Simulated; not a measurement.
Polarisabilities and homonuclear dispersion coefficients (atomic units). Method: scalar-relativistic Kohn-Sham, LDA (Slater exchange, Perdew-Wang correlation), spin-polarised, spherical densities, finite nucleus; open shells are filled with parallel spins first (spin-orbit coupling, left out, can overturn this in heavy ions); Fermi nuclear charge, rms radius of each element as measured or else 0.836 A^(1/3) + 0.57 fm; computed with a radial shooting solver on a logarithmic mesh with Libxc functionals. Response by self-consistent Sternheimer equations with the Hartree and adiabatic LDA kernel, the relativistic mass of each level held fixed and spin-orbit coupling left out. For heavy and open-shell atoms this level of theory can miss by tens of per cent. "Uncoupled" leaves out the induced potential. Quadrupole and octupole values are given only where no p, d or f shell is open.

species  configuration  alpha1 (bohr^3)  alpha1, uncoupled  alpha2 (bohr^5)  alpha3 (bohr^7)     C6     C8  recommended alpha1
In+      [Kr] 4d10 5s2            22.77              43.79            119.2             1192  155.4   4657                   -
Xe                [Xe]            28.73              47.46            228.8             3847  306.5  12740       27.32 +/- 0.2
He                [He]            1.658              1.808            3.580            18.64  1.865  21.46   1.38375 +/- 2e-05
Au2+     [Xe] 4f14 5d9            8.904              14.64                -                -  58.78      -                   -
Fm       [Rn] 5f12 7s2            109.3              194.2                -                -   1503      -          113 +/- 20

Recommended values: Schwerdtfeger and Nagle, table of static dipole polarisabilities (2023 update), measured or computed.

Cost: 5 timed runs behind this took 0.07 to 1.9 s of wall time each (median 1.1 s), on one thread (processor not recorded).
